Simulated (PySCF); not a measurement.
## Correlation energy of Po⁺ (polonium, charge +1)

[Xe] 4f14 5d10 6s1 6p3 6d1, high-spin 6D determinant (an excited configuration). All numbers are calculated (PySCF 2.14, a scalar-relativistic core potential, in aug-cc-pVQZ-PP with ECP60MDF). Frozen: 5s2 5p6 5d10; 5 electrons correlated.

MP2 pair energies summed by pair of shells (mhartree):

```csv
pair,energy,share (%)
6p-6p,-10.21,45.7
6p-6d,-8.14,36.5
6s-6p,-3.08,13.8
6s-6d,-0.89,4.0
```

Total MP2 correlation energy: -22.32 mhartree.

Same-spin part -22.32 and opposite-spin part 0.00 mhartree; SCS-MP2 scales them by 1/3 and 6/5 to -7.44 mhartree.

Spin-orbit coupling is strong in this species, so the high-spin LS determinant is a model state.
